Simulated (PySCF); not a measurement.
## What settings do to a single point of [Tl(OH)2]+

The sound run of [Tl(OH)2]+ (singlet) uses PySCF 2.14.0, RKS PBE, Tl def2-SVP with ECP60, O def2-SVP, H def2-SVP; non-relativistic Hamiltonian with scalar-relativistic core potentials where named; density fitting; no spin-orbit coupling, grid (50, 194), threshold 1e-8 Eh and 55 cycles, at the relaxed geometry:

```xyz
5

Tl    0.0000    0.0000    0.6932
O     1.9902    0.2015    0.9062
H     2.4456   -0.1968    0.1231
O    -1.9902   -0.2015    0.9062
H    -2.4456    0.1968    0.1231
```

There Tl1 has a Mulliken charge of 1.00 e and the dipole about the centre of mass is 2.67 D. Each run below changes one thing and starts from free metal ions and neutral atoms unless it says otherwise; with 55 cycles, smearing, a level shift and second-order steps follow where DIIS fails, and their cycles count. Energy shifts count from the sound run.

```
                                                       change    outcome  cycles  energy shift (eV)  largest force component (eV/Å)  charge on Tl1 (e)  dipole about the centre of mass (D)
                                       all coordinates × 1.12  converged      10               1.12                            2.81               0.94                                 2.81
start from a density of up to 30 smeared cycles (not counted)  converged       7             0.0000                            0.02               1.00                                 2.67
```

Task: One further run converged with energy shift (eV) 35.33, largest force component (eV/Å) 149.84, charge on Tl1 (e) 1.34, dipole about the centre of mass (D) 3.24. Which change was it?
A. spin (2S) set to 1, limit 67 cycles
B. threshold 0.0001
C. H5 put 0.8 Å from Tl1, limit 57 cycles

Result: C.

Task: And the other changes listed?

Result: 
| change | outcome | cycles | energy shift (eV) | largest force component (eV/Å) | charge on Tl1 (e) | dipole about the centre of mass (D) |
| --- | --- | --- | --- | --- | --- | --- |
| spin (2S) set to 1, limit 67 cycles | refused | – | – | – | – | – |
| threshold 0.0001 | converged | 7 | 0.0000 | 0.02 | 1.00 | 2.68 |

Unsound on purpose, so not properties of the compound: H5 put 0.8 Å from Tl1, limit 57 cycles.

Forces carry noise of the integration grid, about 0.01 to 0.03 eV/Å.

Cost: 6 of the runs behind this (PySCF; inputs of 5 atoms) needed 1.4 to 26 s of wall time each (median 1.7 s), on 2 threads of Arm Neoverse V1. The hosts were shared with other jobs, which can slow a run.
